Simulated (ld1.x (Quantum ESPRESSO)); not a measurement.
# Before and after: TM potential for astatine (At)

```json
{
  "Element": "astatine (At)",
  "Generator": "ld1.x (Quantum ESPRESSO) 7.5",
  "Type": "norm-conserving Troullier–Martins (Kleinman–Bylander form)",
  "Functional": "PBEsol",
  "Relativity": "fully relativistic",
  "Frozen core": "[Xe] 4f14",
  "Valence charge": "17",
  "Reference configuration": "5d10 6s1.5 6p5.5",
  "Partial waves": "6p (bound): rc 2.25 bohr; 5d (bound): rc 1.30 bohr; 6s (bound): rc 1.30 bohr",
  "Local potential": "the s channel",
  "Core correction": "a·sin(br)/r model core inside 0.90 bohr"
}
```

Open shells are filled in proportion to 2j + 1 (rel_dist='average').

All-electron outer shells of the reference configuration (PBEsol, scalar-relativistic, ld1.x):

| shell | level (eV) | outermost node (bohr) | outermost maximum (bohr) |
| --- | --- | --- | --- |
| 5s | -187.37 | 0.43 | 0.74 |
| 5p | -117.62 | 0.46 | 0.81 |
| 5d | -40.38 | 0.49 | 0.97 |
| 6s | -19.91 | 0.93 | 1.70 |
| 6p | -7.01 | 1.07 | 2.16 |

Change: wave 6s (bound): rc 1.30 bohr becomes 6s (bound): rc 1.86 bohr.

Cutoffs: the cutoffs (Ry, on a coarse ladder) from which the occupation-weighted sum of valence levels, in a spherical-Bessel basis at the reference potential, stays within 10 and 1 mRy of its value at 400 Ry; they do not see the model core or the augmentation charge, which bear on the density cutoff. Errors are all-electron minus pseudo energies relative to the spin-unpolarised reference configuration.

**Question.** Predict the effect on cutoff, ghosts and configuration errors.

**Answer.** The potential gets softer (140 Ry and 230 Ry → 90 Ry and 120 Ry); the bound ghost in p disappears; of the 7 tests that both files solve, the error grows in 2 and shrinks in 5 by more than 15 % and 0.3 meV (median size 12.0 → 3.6 meV); the range in which the s phases agree widens (upper end -0.6 → 2.4); the range in which the p3/2 phases agree narrows (upper end 4.7 → 3.5). A larger radius leaves more room for a smooth pseudo-wave, so fewer plane waves are needed.

```csv
quantity,base,changed
"cutoff, loose",140 Ry,90 Ry
"cutoff, tight",230 Ry,120 Ry
loose cutoff by channel (10 mRy a level),"p 15 Ry, d 55 Ry, s 120 Ry","p 15 Ry, d 55 Ry, s 30 Ry"
bound ghosts,p1/2,none
"error for 5d10 6s2 6p5, meV [ΔE -6.23 eV]",-4.5,-1.2
"error for 5d10 6s2 6p4, meV [ΔE 4.50 eV]",-12,-1.8
"error for 5d10 6s2 6p3, meV [ΔE 23.49 eV]",-19,+3.6
"error for 5d10 6s1 6p6, meV [ΔE 6.31 eV]",-6.2,-1.4
"error for 5d10 6s2 6p1, meV [ΔE 88.95 eV]",-22,+26
"error for 5d10 6s1 6p5, meV [ΔE 17.72 eV]",+2.4,+4.2
"error for 5d10 6s2 6p2, meV [ΔE 51.45 eV]",-23,+15
s: phases at 2.46 bohr within 0.05 rad from the reference energy up to (Ry; the scan ends near 5),-0.6,2.4
p1/2: phases at 2.46 bohr within 0.05 rad from the reference energy up to (Ry; the scan ends near 5),4.2,3.6
p3/2: phases at 2.46 bohr within 0.05 rad from the reference energy up to (Ry; the scan ends near 5),4.7,3.5
d3/2: phases at 2.46 bohr within 0.05 rad from the reference energy up to (Ry; the scan ends near 5),0.5,0.2
d5/2: phases at 2.46 bohr within 0.05 rad from the reference energy up to (Ry; the scan ends near 5),0.6,0.3
```

 A true bound ghost makes a file unfit for plane-wave use even where its test errors are small: the radial tests pick states by their node count and pass the ghost by.

Of two timed runs behind this, the shorter took 2.8 s of wall time and the longer 4.8 s, on one thread (processor not recorded).
